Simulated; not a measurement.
Molecular dynamics of H10SSi3

Input:

```yaml
crystal:
  periodic: [false, false, false]
  atoms:
    - { symbol: Si, position_ang: [-0.8389, -0.5867, 0.4895] }
    - { symbol: S, position_ang: [0.1242, -2.4687, -0.8849] }
    - { symbol: H, position_ang: [-2.1706, -0.4873, -0.1141] }
    - { symbol: H, position_ang: [-1.2665, -1.562, 1.5576] }
    - { symbol: Si, position_ang: [0.8791, 0.437, 1.7028] }
    - { symbol: H, position_ang: [0.1113, -0.7982, -1.5544] }
    - { symbol: Si, position_ang: [-0.3928, 1.0017, -1.5258] }
    - { symbol: H, position_ang: [1.3714, -2.2822, -0.4706] }
    - { symbol: H, position_ang: [2.0416, 0.8074, 0.8898] }
    - { symbol: H, position_ang: [0.3011, 1.6413, 2.3054] }
    - { symbol: H, position_ang: [1.3553, -0.4147, 2.7998] }
    - { symbol: H, position_ang: [0.3715, 1.4228, -2.7113] }
    - { symbol: H, position_ang: [-1.7933, 1.2093, -1.925] }
    - { symbol: H, position_ang: [-0.0935, 2.0804, -0.5589] }
magnetization:
  spin_polarized: true
basis:
  gaussian: { orbitals: STO-3G }
hamiltonian:
  xc: pbe
md:
  timestep: 0.5
  n_steps: 150
  ensemble: nve
  temperature: 300.0
  initial_velocities: maxwell_boltzmann
  seed: 65326
```

Launched with:

```bash
$ dft run input.yaml --threads 1 --pin off --max-ram 2048MiB --backend cpu --events-out ev --progress --plain --runs-dir out
```

It starts from a rough guess of a transition structure, not a stationary point.

Output, in part (one step line in 2, the closing report, with atoms numbered from 0):

```
md step     0: t =     0.00 fs  T =   300.0 K  F+E_penalty+E_count = -34214.47418308 eV  E_kin = 0.465336 eV  conserved = -34214.00884708 eV  (25 SCF iters)
md step     2: t =     1.00 fs  T =   276.9 K  F+E_penalty+E_count = -34214.43842364 eV  E_kin = 0.429581 eV  conserved = -34214.00884230 eV  (23 SCF iters)
md step     4: t =     2.00 fs  T =   267.0 K  F+E_penalty+E_count = -34214.42285957 eV  E_kin = 0.414121 eV  conserved = -34214.00873841 eV  (22 SCF iters)
md step     6: t =     3.00 fs  T =   274.6 K  F+E_penalty+E_count = -34214.43442424 eV  E_kin = 0.425941 eV  conserved = -34214.00848309 eV  (22 SCF iters)
md step     8: t =     4.00 fs  T =   308.6 K  F+E_penalty+E_count = -34214.48713362 eV  E_kin = 0.478738 eV  conserved = -34214.00839593 eV  (22 SCF iters)
md step    10: t =     5.00 fs  T =   371.7 K  F+E_penalty+E_count = -34214.58530956 eV  E_kin = 0.576626 eV  conserved = -34214.00868349 eV  (24 SCF iters)
md step    12: t =     6.00 fs  T =   453.5 K  F+E_penalty+E_count = -34214.71255425 eV  E_kin = 0.703387 eV  conserved = -34214.00916762 eV  (24 SCF iters)
md step    14: t =     7.00 fs  T =   536.5 K  F+E_penalty+E_count = -34214.84182741 eV  E_kin = 0.832173 eV  conserved = -34214.00965442 eV  (24 SCF iters)
md step    16: t =     8.00 fs  T =   604.4 K  F+E_penalty+E_count = -34214.94768045 eV  E_kin = 0.937449 eV  conserved = -34214.01023149 eV  (24 SCF iters)
md step    18: t =     9.00 fs  T =   641.3 K  F+E_penalty+E_count = -34215.00550848 eV  E_kin = 0.994722 eV  conserved = -34214.01078607 eV  (24 SCF iters)
md step    20: t =    10.00 fs  T =   641.2 K  F+E_penalty+E_count = -34215.00468606 eV  E_kin = 0.994548 eV  conserved = -34214.01013796 eV  (22 SCF iters)
md step    22: t =    11.00 fs  T =   645.6 K  F+E_penalty+E_count = -34215.00920880 eV  E_kin = 1.001434 eV  conserved = -34214.00777465 eV  (23 SCF iters)
md step    24: t =    12.00 fs  T =   742.2 K  F+E_penalty+E_count = -34215.15853869 eV  E_kin = 1.151233 eV  conserved = -34214.00730607 eV  (23 SCF iters)
md step    26: t =    13.00 fs  T =   942.2 K  F+E_penalty+E_count = -34215.47204000 eV  E_kin = 1.461529 eV  conserved = -34214.01051052 eV  (23 SCF iters)
md step    28: t =    14.00 fs  T =  1132.4 K  F+E_penalty+E_count = -34215.76926188 eV  E_kin = 1.756492 eV  conserved = -34214.01277026 eV  (23 SCF iters)
md step    30: t =    15.00 fs  T =  1220.9 K  F+E_penalty+E_count = -34215.90577232 eV  E_kin = 1.893735 eV  conserved = -34214.01203748 eV  (23 SCF iters)
md step    32: t =    16.00 fs  T =  1220.5 K  F+E_penalty+E_count = -34215.90348569 eV  E_kin = 1.893187 eV  conserved = -34214.01029821 eV  (23 SCF iters)
md step    34: t =    17.00 fs  T =  1191.4 K  F+E_penalty+E_count = -34215.85715703 eV  E_kin = 1.847966 eV  conserved = -34214.00919133 eV  (22 SCF iters)
md step    36: t =    18.00 fs  T =  1177.6 K  F+E_penalty+E_count = -34215.83551183 eV  E_kin = 1.826621 eV  conserved = -34214.00889092 eV  (22 SCF iters)
md step    38: t =    19.00 fs  T =  1194.7 K  F+E_penalty+E_count = -34215.86210154 eV  E_kin = 1.853142 eV  conserved = -34214.00895909 eV  (23 SCF iters)
md step    40: t =    20.00 fs  T =  1242.4 K  F+E_penalty+E_count = -34215.93634288 eV  E_kin = 1.927153 eV  conserved = -34214.00918981 eV  (21 SCF iters)
md step    42: t =    21.00 fs  T =  1312.6 K  F+E_penalty+E_count = -34216.04582953 eV  E_kin = 2.035955 eV  conserved = -34214.00987436 eV  (21 SCF iters)
md step    44: t =    22.00 fs  T =  1380.1 K  F+E_penalty+E_count = -34216.15208447 eV  E_kin = 2.140636 eV  conserved = -34214.01144885 eV  (23 SCF iters)
md step    46: t =    23.00 fs  T =  1394.8 K  F+E_penalty+E_count = -34216.17634450 eV  E_kin = 2.163573 eV  conserved = -34214.01277154 eV  (21 SCF iters)
md step    48: t =    24.00 fs  T =  1334.3 K  F+E_penalty+E_count = -34216.08007351 eV  E_kin = 2.069714 eV  conserved = -34214.01035990 eV  (21 SCF iters)
md step    50: t =    25.00 fs  T =  1302.7 K  F+E_penalty+E_count = -34216.02728653 eV  E_kin = 2.020655 eV  conserved = -34214.00663172 eV  (21 SCF iters)
md step    52: t =    26.00 fs  T =  1419.3 K  F+E_penalty+E_count = -34216.21114284 eV  E_kin = 2.201540 eV  conserved = -34214.00960290 eV  (22 SCF iters)
md step    54: t =    27.00 fs  T =  1588.2 K  F+E_penalty+E_count = -34216.47682839 eV  E_kin = 2.463424 eV  conserved = -34214.01340444 eV  (22 SCF iters)
md step    56: t =    28.00 fs  T =  1667.1 K  F+E_penalty+E_count = -34216.59816083 eV  E_kin = 2.585858 eV  conserved = -34214.01230260 eV  (22 SCF iters)
md step    58: t =    29.00 fs  T =  1668.1 K  F+E_penalty+E_count = -34216.59750885 eV  E_kin = 2.587401 eV  conserved = -34214.01010739 eV  (22 SCF iters)
md step    60: t =    30.00 fs  T =  1660.7 K  F+E_penalty+E_count = -34216.58538438 eV  E_kin = 2.576004 eV  conserved = -34214.00937996 eV  (22 SCF iters)
md step    62: t =    31.00 fs  T =  1673.6 K  F+E_penalty+E_count = -34216.60547530 eV  E_kin = 2.595902 eV  conserved = -34214.00957301 eV  (22 SCF iters)
md step    64: t =    32.00 fs  T =  1701.3 K  F+E_penalty+E_count = -34216.64858520 eV  E_kin = 2.638860 eV  conserved = -34214.00972530 eV  (22 SCF iters)
md step    66: t =    33.00 fs  T =  1738.1 K  F+E_penalty+E_count = -34216.70556533 eV  E_kin = 2.696002 eV  conserved = -34214.00956285 eV  (23 SCF iters)
md step    68: t =    34.00 fs  T =  1788.1 K  F+E_penalty+E_count = -34216.78334087 eV  E_kin = 2.773633 eV  conserved = -34214.00970785 eV  (22 SCF iters)
md step    70: t =    35.00 fs  T =  1842.9 K  F+E_penalty+E_count = -34216.86968690 eV  E_kin = 2.858562 eV  conserved = -34214.01112459 eV  (21 SCF iters)
md step    72: t =    36.00 fs  T =  1854.7 K  F+E_penalty+E_count = -34216.88961369 eV  E_kin = 2.876861 eV  conserved = -34214.01275222 eV  (21 SCF iters)
md step    74: t =    37.00 fs  T =  1784.8 K  F+E_penalty+E_count = -34216.77944718 eV  E_kin = 2.768439 eV  conserved = -34214.01100813 eV  (21 SCF iters)
md step    76: t =    38.00 fs  T =  1710.7 K  F+E_penalty+E_count = -34216.66094520 eV  E_kin = 2.653521 eV  conserved = -34214.00742461 eV  (21 SCF iters)
md step    78: t =    39.00 fs  T =  1752.0 K  F+E_penalty+E_count = -34216.72643165 eV  E_kin = 2.717588 eV  conserved = -34214.00884399 eV  (22 SCF iters)
md step    80: t =    40.00 fs  T =  1867.1 K  F+E_penalty+E_count = -34216.90785720 eV  E_kin = 2.896118 eV  conserved = -34214.01173966 eV  (22 SCF iters)
md step    82: t =    41.00 fs  T =  1950.3 K  F+E_penalty+E_count = -34217.03654304 eV  E_kin = 3.025162 eV  conserved = -34214.01138102 eV  (22 SCF iters)
md step    84: t =    42.00 fs  T =  1991.0 K  F+E_penalty+E_count = -34217.09859351 eV  E_kin = 3.088226 eV  conserved = -34214.01036706 eV  (22 SCF iters)
md step    86: t =    43.00 fs  T =  2015.1 K  F+E_penalty+E_count = -34217.13584171 eV  E_kin = 3.125600 eV  conserved = -34214.01024150 eV  (21 SCF iters)
md step    88: t =    44.00 fs  T =  2027.8 K  F+E_penalty+E_count = -34217.15550189 eV  E_kin = 3.145388 eV  conserved = -34214.01011419 eV  (23 SCF iters)
md step    90: t =    45.00 fs  T =  2035.8 K  F+E_penalty+E_count = -34217.16722537 eV  E_kin = 3.157800 eV  conserved = -34214.00942501 eV  (22 SCF iters)
md step    92: t =    46.00 fs  T =  2064.8 K  F+E_penalty+E_count = -34217.21166189 eV  E_kin = 3.202820 eV  conserved = -34214.00884182 eV  (22 SCF iters)
md step    94: t =    47.00 fs  T =  2134.5 K  F+E_penalty+E_count = -34217.32051329 eV  E_kin = 3.310901 eV  conserved = -34214.00961227 eV  (22 SCF iters)
md step    96: t =    48.00 fs  T =  2215.0 K  F+E_penalty+E_count = -34217.44772772 eV  E_kin = 3.435778 eV  conserved = -34214.01195018 eV  (21 SCF iters)
md step    98: t =    49.00 fs  T =  2226.7 K  F+E_penalty+E_count = -34217.46744942 eV  E_kin = 3.453824 eV  conserved = -34214.01362583 eV  (22 SCF iters)
md step   100: t =    50.00 fs  T =  2127.0 K  F+E_penalty+E_count = -34217.31059803 eV  E_kin = 3.299232 eV  conserved = -34214.01136624 eV  (22 SCF iters)
md step   102: t =    51.00 fs  T =  2008.3 K  F+E_penalty+E_count = -34217.12296162 eV  E_kin = 3.115084 eV  conserved = -34214.00787717 eV  (22 SCF iters)
md step   104: t =    52.00 fs  T =  1988.9 K  F+E_penalty+E_count = -34217.09428528 eV  E_kin = 3.084955 eV  conserved = -34214.00933034 eV  (22 SCF iters)
md step   106: t =    53.00 fs  T =  2026.4 K  F+E_penalty+E_count = -34217.15503835 eV  E_kin = 3.143200 eV  conserved = -34214.01183825 eV  (23 SCF iters)
md step   108: t =    54.00 fs  T =  2024.5 K  F+E_penalty+E_count = -34217.15189912 eV  E_kin = 3.140209 eV  conserved = -34214.01168981 eV  (22 SCF iters)
md step   110: t =    55.00 fs  T =  1966.9 K  F+E_penalty+E_count = -34217.06157815 eV  E_kin = 3.050830 eV  conserved = -34214.01074853 eV  (22 SCF iters)
md step   112: t =    56.00 fs  T =  1879.6 K  F+E_penalty+E_count = -34216.92536623 eV  E_kin = 2.915525 eV  conserved = -34214.00984158 eV  (23 SCF iters)
md step   114: t =    57.00 fs  T =  1796.2 K  F+E_penalty+E_count = -34216.79498421 eV  E_kin = 2.786150 eV  conserved = -34214.00883457 eV  (22 SCF iters)
md step   116: t =    58.00 fs  T =  1754.3 K  F+E_penalty+E_count = -34216.72929182 eV  E_kin = 2.721153 eV  conserved = -34214.00813885 eV  (23 SCF iters)
md step   118: t =    59.00 fs  T =  1779.2 K  F+E_penalty+E_count = -34216.76815309 eV  E_kin = 2.759798 eV  conserved = -34214.00835492 eV  (23 SCF iters)
md step   120: t =    60.00 fs  T =  1861.4 K  F+E_penalty+E_count = -34216.89689565 eV  E_kin = 2.887202 eV  conserved = -34214.00969397 eV  (22 SCF iters)
md step   122: t =    61.00 fs  T =  1949.2 K  F+E_penalty+E_count = -34217.03517114 eV  E_kin = 3.023375 eV  conserved = -34214.01179576 eV  (23 SCF iters)
md step   124: t =    62.00 fs  T =  1970.6 K  F+E_penalty+E_count = -34217.06943648 eV  E_kin = 3.056637 eV  conserved = -34214.01279948 eV  (23 SCF iters)
md step   126: t =    63.00 fs  T =  1906.6 K  F+E_penalty+E_count = -34216.96773287 eV  E_kin = 2.957392 eV  conserved = -34214.01034068 eV  (23 SCF iters)
md step   128: t =    64.00 fs  T =  1853.9 K  F+E_penalty+E_count = -34216.88331040 eV  E_kin = 2.875611 eV  conserved = -34214.00769925 eV  (22 SCF iters)
md step   130: t =    65.00 fs  T =  1902.0 K  F+E_penalty+E_count = -34216.95987749 eV  E_kin = 2.950172 eV  conserved = -34214.00970518 eV  (24 SCF iters)
md step   132: t =    66.00 fs  T =  1988.2 K  F+E_penalty+E_count = -34217.09602050 eV  E_kin = 3.083972 eV  conserved = -34214.01204890 eV  (23 SCF iters)
md step   134: t =    67.00 fs  T =  2020.9 K  F+E_penalty+E_count = -34217.14654392 eV  E_kin = 3.134730 eV  conserved = -34214.01181383 eV  (22 SCF iters)
md step   136: t =    68.00 fs  T =  1991.4 K  F+E_penalty+E_count = -34217.09959682 eV  E_kin = 3.088948 eV  conserved = -34214.01064896 eV  (22 SCF iters)
md step   138: t =    69.00 fs  T =  1936.1 K  F+E_penalty+E_count = -34217.01267256 eV  E_kin = 3.003097 eV  conserved = -34214.00957577 eV  (22 SCF iters)
md step   140: t =    70.00 fs  T =  1893.4 K  F+E_penalty+E_count = -34216.94588916 eV  E_kin = 2.936857 eV  conserved = -34214.00903219 eV  (23 SCF iters)
md step   142: t =    71.00 fs  T =  1884.6 K  F+E_penalty+E_count = -34216.93217305 eV  E_kin = 2.923197 eV  conserved = -34214.00897619 eV  (22 SCF iters)
md step   144: t =    72.00 fs  T =  1913.5 K  F+E_penalty+E_count = -34216.97714149 eV  E_kin = 2.968010 eV  conserved = -34214.00913132 eV  (22 SCF iters)
md step   146: t =    73.00 fs  T =  1973.1 K  F+E_penalty+E_count = -34217.07036088 eV  E_kin = 3.060487 eV  conserved = -34214.00987435 eV  (22 SCF iters)
md step   148: t =    74.00 fs  T =  2034.6 K  F+E_penalty+E_count = -34217.16737294 eV  E_kin = 3.155899 eV  conserved = -34214.01147408 eV  (22 SCF iters)
md step   150: t =    75.00 fs  T =  2046.7 K  F+E_penalty+E_count = -34217.18696094 eV  E_kin = 3.174726 eV  conserved = -34214.01223499 eV  (25 SCF iters)
Total energy: -34217.18698810 eV, -1257.4584285703 hartree
Atom 0 at    -0.733503    -1.520097     1.316505 Å, force     0.576699    -0.104373    -2.338404 eV/Å
Atom 1 at    -0.031562    -2.423613    -0.611585 Å, force     0.675901     1.314491     0.925303 eV/Å
Atom 2 at    -2.236538    -1.637429     1.183246 Å, force     1.089314     0.633978     0.379245 eV/Å
Atom 3 at    -0.323286    -2.576889     2.202688 Å, force    -0.067260    -0.089308     0.875306 eV/Å
Atom 4 at     0.743978     0.298551     1.721403 Å, force    -0.557360    -2.049415    -0.320877 eV/Å
Atom 5 at     0.644325     0.937200    -3.005526 Å, force     0.986770    -1.547197    -0.544513 eV/Å
Atom 6 at    -0.219270     1.941467    -2.597747 Å, force    -1.761388     2.990716     1.253375 eV/Å
Atom 7 at     1.243546    -1.795930    -0.555862 Å, force    -1.271200    -0.664592    -0.018158 eV/Å
Atom 8 at     1.693313     0.308961     0.612256 Å, force     0.089918    -0.364883     0.156978 eV/Å
Atom 9 at     0.397213     1.679596     1.759478 Å, force    -0.678873     0.684004     0.523901 eV/Å
Atom 10 at     1.380743    -0.227172     2.936583 Å, force     0.145835     0.643828    -0.175326 eV/Å
Atom 11 at    -0.096788     3.116120    -3.496514 Å, force     0.083883    -0.649386     0.330104 eV/Å
Atom 12 at    -1.671378     1.619314    -2.579188 Å, force     0.879923    -0.240141    -0.048893 eV/Å
Atom 13 at     0.144528     2.439003    -1.225503 Å, force    -0.192163    -0.557723    -0.998041 eV/Å
Dipole moment:     0.010771     0.254144     0.255802 e Å
```

The run went to its last step. The conserved energy stayed within 0.34 meV per atom of its start (net change -0.24 meV per atom), so the integration is sound. The system heated up, since it started high on the potential surface and ran downhill. A run of 0.075 ps of so small a system gives no equilibrium averages. The orbitals stay closed-shell, which can raise the energy where a bond breaks towards radicals; this wasn't checked here. Limits of this set-up: minimal basis.

The step under study would form Si1–Si7, S2–H6 and break Si1–S2, H6–Si7. These pairs go: Si1–Si7 2.60 → 5.25 Å, S2–H6 1.80 → 4.18 Å, Si1–S2 2.52 → 2.24 Å, H6–Si7 1.87 → 1.39 Å. In the last frame they stand as before the step (other bonds may differ from the relaxed reactants and products). It ends as H4Si + H6SSi2. Pairs count as bonded within 1.25 times the sum of covalent radii (0.12 Å more for H–H).

Last frame:

```xyz
14
Properties=species:S:1:pos:R:3
Si -0.734 -1.520 1.317
S -0.032 -2.424 -0.612
H -2.236 -1.637 1.183
H -0.323 -2.577 2.203
Si 0.744 0.299 1.721
H 0.644 0.937 -3.006
Si -0.219 1.942 -2.598
H 1.244 -1.796 -0.556
H 1.693 0.309 0.612
H 0.397 1.680 1.760
H 1.381 -0.227 2.937
H -0.097 3.116 -3.497
H -1.671 1.619 -2.579
H 0.144 2.439 -1.226
```

Time of the run: 10 min on 1 thread of Arm Neoverse V1, with other jobs on the host, peak memory 0.13 GiB.
